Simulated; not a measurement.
Reaction (ligand exchange at the Si–C bond): `[SiH3][CH2][GeH2][SH]` + `N[SiH](N)N` → `N[SiH](N)N[SiH3]` + `[CH3][GeH2][SH]`

Calculated with an electronic-structure code (gas phase, PBE0-D4/def2-TZVP geometries, no zero-point term in ΔE). CCSD(T)/CBS is the MP2 limit (def2-TZVPP, def2-QZVPP) plus CCSD(T) − MP2 in def2-TZVPP, frozen cores. Functionals use def2-TZVPP. For Ge outer-core shells are correlated without core-valence functions, which leaves a few kJ/mol of doubt a bond. Scalar relativity is left out up to krypton. One conformer a species, not always the lowest.

| level | ΔE (eV) |
| --- | --- |
| r2SCAN-D4 | -0.55 |
| ωB97M-V | -0.55 |
| SCS-MP2/def2-QZVPP | -0.58 |
| MP2/CBS(def2) | -0.54 |

Q: What does CCSD(T)/CBS give? (An estimate is asked.)

A: the program gave: -0.53 eV. The listed levels differ from it by -0.02, -0.02, -0.05, -0.01 eV.

Largest T1 diagnostic among the species: 0.011.

In def2-TZVPP, CCSD(T) changes the Hartree–Fock value by +0.13 eV (the triples alone add +0.02 eV) and MP2 changes it by +0.12 eV.

CCSD(T)/CBS has its own doubt, a few kJ/mol and more with outer-core shells, so smaller differences from it don't rank the levels.

Wall times of runs on species here: CCSD(T)/def2-TZVPP single point (4 runs), 5.5 s to 17 min each. They ran on 2 to 4 threads of various AMD EPYC and Arm Neoverse processors, plus one NVIDIA H100 GPU for one of the runs. Shared hosts and GPUs; development build.
